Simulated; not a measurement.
Results at the PBE0-D4/def2-TZVP geometry: HOMO–LUMO gap (ωB97M-V/def2-TZVPP) 10.51 eV; HOMO energy (B3LYP/def2-TZVPP) -7.39 eV; size of the dipole moment (B3LYP/def2-TZVPP) 0.86 D.

Each molecule was computed in one conformer, which needn't be the lowest.

Which molecule gave them?
A. `[NH2][W](=[O])([OH])=[S]`
B. `[O]=[W]([OH])([OH])([Cl])[Cl]`
C. `C[O][W]([OH])([OH])([O]C)([O]C)[O]C`
D. `[O]=[W](=[O])=[O]`

C. The others give `[NH2][W](=[O])([OH])=[S]`: 9.51, -7.13, 3.94; `[O]=[W]([OH])([OH])([Cl])[Cl]`: 9.93, -8.61, 2.53; `[O]=[W](=[O])=[O]`: 8.09, -8.67, 5.63.

B3LYP here is the variant with VWN-RPA as its local correlation; programs differ in this.

Wall times of runs on species here: PBE0-D4/def2-TZVP vibrational analysis (2 runs), 19 s to 1.7 min each. They ran on 2 to 4 threads of Arm Neoverse V2 (where recorded). Some shared hosts; development build.
